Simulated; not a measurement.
All-electron atom: Es IV in [Rn] 5f9 7p1 (not the ground configuration). All-electron calculation, scalar-relativistic Kohn-Sham, r2SCAN, spin-polarised, spherical densities, finite nucleus; open shells are filled with parallel spins first (spin-orbit coupling, left out, can overturn this in heavy ions); meta-GGA in the generalised Kohn-Sham scheme; Fermi nuclear charge, rms radius 5.85 fm (estimated from 0.836 A^(1/3) + 0.57 fm). Program: a radial shooting solver on a logarithmic mesh with Libxc functionals.

X-ray form factor f0, the Fourier transform of the density (f0(0) = 96):

sin(theta)/lambda (1/angstrom),f0 (electrons)
0.05,94.942
0.1,92.143
0.15,88.320
0.2,83.991
0.25,79.447
0.3,74.913
0.4,66.589
0.5,59.703
0.6,54.077
0.8,45.314
1,38.730
1.25,32.452
1.5,27.432
2,19.890

Cost: the run behind this needed 0.24 s of wall time on one thread (processor not recorded).
